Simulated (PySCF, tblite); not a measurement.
Species: C7H7OP.
Bonds: C1–C2, C2–C3 (aromatic), C3–C4 (aromatic), C4–P5 (aromatic), P5–C6 (aromatic), C6–C7, C7–O8 (double), C6–C9 (aromatic), C2–C9 (aromatic). Hydrogens: H10, H11, H12 on C1; H13 on C3; H14 on C4; H15 on C7; H16 on C9.

The geometry is computed with GFN2-xTB (gas phase).

Task: Give the optimised bond lengths and angles.

Result: 
| bond | length (bohr) | order |
| --- | --- | --- |
| C1–C2 | 2.832 | single |
| C2–C3 | 2.640 | aromatic |
| C3–C4 | 2.599 | aromatic |
| C4–P5 | 3.286 | aromatic |
| P5–C6 | 3.312 | aromatic |
| C6–C7 | 2.753 | single |
| C7=O8 | 2.282 | double |
| C6–C9 | 2.627 | aromatic |
| C2–C9 | 2.614 | aromatic |
| C1–H10, C1–H11, C1–H12 | 2.057 | single |
| C3–H13 | 2.048 | single |
| C4–H14 | 2.046 | single |
| C7–H15 | 2.094 | single |
| C9–H16 | 2.049 | single |

Bonds in one row agree within 0.02 bohr and their mean is given. Orders are formal, as drawn. A selection of angles:
| angle | degrees |
| --- | --- |
| C1–C2–C3 | 118.8 |
| C1–C2–C9 | 120.5 |
| C3–C2–C9 | 120.7 |
| C2–C3–C4 | 124.5 |
| C3–C4–P5 | 126.3 |
| C4–P5–C6 | 98.4 |
| P5–C6–C7 | 113.5 |
| P5–C6–C9 | 125.8 |
| C7–C6–C9 | 120.8 |
| C6–C7–O8 | 123.1 |
| C2–C9–C6 | 124.3 |

Dihedral angles: P5–C6–C7–O8 0° (synperiplanar).

Of the pairs four or more bonds apart, H10···H16 is among the closest relative to their van der Waals radii: 2.32 Å, 97 % of the sum of Bondi's values. The 9 heavy atoms lie in one plane (0.000 Å rms). P5 (phosphorus bonded to 2 C) is bent (angle 98.4°). The 6-membered ring C2–C3–C4–P5–C6–C9 has internal angles of 98.4° to 126.3° (sum 720°, against 720° for a flat polygon); it is planar, 0.00 Å rms from its mean plane, widest ring torsion 0°. The 6 C–C bonds span 1.375 Å (C3–C4, aromatic) to 1.498 Å (C1–C2, drawn single), a spread of 0.123 Å.

Point group: Cs (tolerance 0.08 Å). GFN2-xTB frequencies show an imaginary mode (24i cm⁻¹), so the point is no minimum at that level. 2 starts were optimised and ended at 0.00 and 0.25 kcal/mol (GFN2-xTB); the lowest of these is shown.

One of the runs behind this, the PBE0/pcSseg-1 NMR shielding run (16 atoms in its input), needed 90 s of wall time on one thread (processor not recorded).
